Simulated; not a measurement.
Species: Lr99+. Configuration: [He] 2s2.

Method: scalar-relativistic Kohn-Sham, BLYP, spin-polarised, spherical densities, finite nucleus; Fermi nuclear charge, rms radius 5.95 fm (estimated from 0.836 A^(1/3) + 0.57 fm); computed with a radial shooting solver on a logarithmic mesh with Libxc functionals.

Energy parts (eV):
| part | energy |
|---|---|
| total | -431585.82 |
| kinetic | 631462.98 |
| electron-nucleus | -1068676.25 |
| Hartree | 8777.83 |
| exchange-correlation | -3150.38 |

Orbitals (lengths in bohr, moments of r in powers of bohr; <r^-3> diverges for s and p1/2):
\begin{tabular}{lrrrrr}
orbital & occ. & eigenvalue (eV) & <1/r> & <r^4> & <r^-3> \\ \hline
1s & 2 & -168694.0 & 153.4 & 1.026e-07 & - \\
2s & 2 & -43127.31 & 37.48 & 0.00001164 & - \\
\end{tabular}

The highest occupied level is 2s at -43127 eV. The density falls to 0.001 e/bohr^3 at r = 0.20 bohr. For comparison, the ionisation energy in NIST's Atomic Spectra Database is 43200 eV (theoretical). In exact Kohn-Sham theory the highest level is minus the ionisation energy, but local and semilocal functionals leave it too shallow, through self-interaction and a potential that decays too fast; potentials with the right tail come closer. Summed over all electrons, <r^2> = 0.005524 bohr^2, which gives a Langevin (diamagnetic) susceptibility term of -0.00438 x 10^-6 cm^3/mol.

Beside tabulated values, note that scalar-relativistic runs lack spin-orbit coupling.

Timing: the calculation behind this needed 0.06 s of wall time on one thread (processor not recorded).
